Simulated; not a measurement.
Geometry optimisation, RHF/6-31G*.

The input (input.yaml):

```yaml
crystal:
  periodic: [false, false, false]
  atoms:
    - { symbol: B, position_ang: [-0.105565, 0.628078, -0.607333] }
    - { symbol: "N", position_ang: [-0.135578, 0.073531, 2.099418] }
    - { symbol: H, position_ang: [-0.795594, -0.288907, 2.763706] }
    - { symbol: H, position_ang: [0.778813, -0.144899, 2.450106] }
    - { symbol: "N", position_ang: [1.188935, 0.125441, -0.820991] }
    - { symbol: H, position_ang: [1.358629, -0.826305, -1.054722] }
    - { symbol: H, position_ang: [2.005805, 0.6332, -0.5722] }
    - { symbol: "N", position_ang: [-1.302267, -0.021599, -0.956244] }
    - { symbol: H, position_ang: [-1.331234, -1.00279, -1.123783] }
    - { symbol: H, position_ang: [-2.186529, 0.366523, -0.720281] }
    - { symbol: Cl, position_ang: [-0.232146, 2.399428, -0.10093] }
    - { symbol: H, position_ang: [-0.221369, 1.0948, 2.119354] }
basis:
  gaussian: { orbitals: "6-31G*" }
hamiltonian:
  xc: hf
relax:
  f_tol: 0.03
  max_steps: 50
```

Launched with:

```bash
$ dft run input.yaml --threads 1 --pin off --max-ram 2048MiB --backend cpu --events-out ev --progress --plain --runs-dir out
```

**Question.** Where does it end, and by what steps?

**Answer.** The run ended unconverged. The force dipped under the threshold on the way, but the program's further checks kept it going. After 49 steps the energy has fallen by 0.359 eV; H7 moved furthest, 2.06 Å.

```
step  energy less start (eV)  largest force component (eV/Å)  accepted
   0                  0.0000                           1.107       yes
   2                 -0.1384                           0.598       yes
   4                 -0.1721                           0.197       yes
   6                 -0.1762                           0.154       yes
   8                 -0.1773                           0.044       yes
  10                 -0.1782                           0.053       yes
  12                 -0.1790                           0.041       yes
  14                 -0.1794                           0.037       yes
  16                 -0.1797                           0.042       yes
  18                 -0.1800                           0.075       yes
  20                 -0.1806                           0.040       yes
  22                 -0.1811                           0.070       yes
  24                 -0.1819                           0.072       yes
  26                 -0.1802                           0.439        no
  28                 -0.1829                           0.011       yes
  30                 -0.1825                           0.341        no
  32                 -0.1874                           0.107       yes
  34                 -0.1913                           0.337       yes
  36                 -0.2023                           0.378       yes
  38                 -0.2143                           0.094       yes
  40                 -0.2393                           0.271       yes
  42                 -0.2920                           0.237       yes
  44                 -0.3239                           0.598       yes
  46                 -0.3454                           0.163       yes
  48                 -0.3568                           0.268       yes
  49                 -0.3586                           0.331       yes
```

```xyz
12
Properties=species:S:1:pos:R:3
B 0.471 0.552 -0.874
N -1.014 0.110 2.810
H -1.834 0.305 3.363
H -0.413 -0.492 3.359
N 0.990 0.448 -2.177
H 0.718 -0.267 -2.817
H 1.639 1.102 -2.549
N -0.463 -0.314 -0.304
H -0.837 -1.089 -0.806
H -0.789 -0.235 0.639
Cl 1.080 1.934 0.142
H -0.527 0.981 2.690
```

Time of the run: 120 s on 1 thread of Arm Neoverse V1 (shared host), peak memory 0.18 GiB.
